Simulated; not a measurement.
Results of a calculation; reference values are marked as such.
Charge is removed step by step from the 6p (averaged over the sub-levels emptied) level of the hassium ion Hs5+, starting from [Rn] 5f14 6d3. Level of theory: Dirac Kohn-Sham, PBE, spin-unpolarised, spherical densities, point nucleus; open shells are shared between the two j in proportion to 2j + 1 (a radial shooting solver on a logarithmic mesh with Libxc functionals).

removed (e)  E - E(0) (eV)  eigenvalue (eV)  E minus straight line (eV)
0                    0.000          -106.82                       0.000
0.125               13.479          -108.84                      -0.897
0.25                27.211          -110.88                      -1.540
0.375               41.199          -112.93                      -1.928
0.5                 55.443          -114.98                      -2.059
0.625               69.944          -117.04                      -1.933
0.75                84.704          -119.12                      -1.549
0.875               99.723          -121.20                      -0.905
1                   115.00          -123.29                       0.000

Removing the whole electron costs 115.00 eV by Delta-SCF, against 106.82 eV from minus the eigenvalue at the starting occupation. Slater's transition state (half an electron removed) gives 114.98 eV. Integrating minus the eigenvalue over the occupation (Janak's theorem) gives 115.00 eV. The mean slope of the eigenvalue, de/dn, is 16.5 eV per electron.

Cost: 9 timed runs behind this needed 0.25 to 0.26 s of wall time each (median 0.26 s), on one thread (processor not recorded).
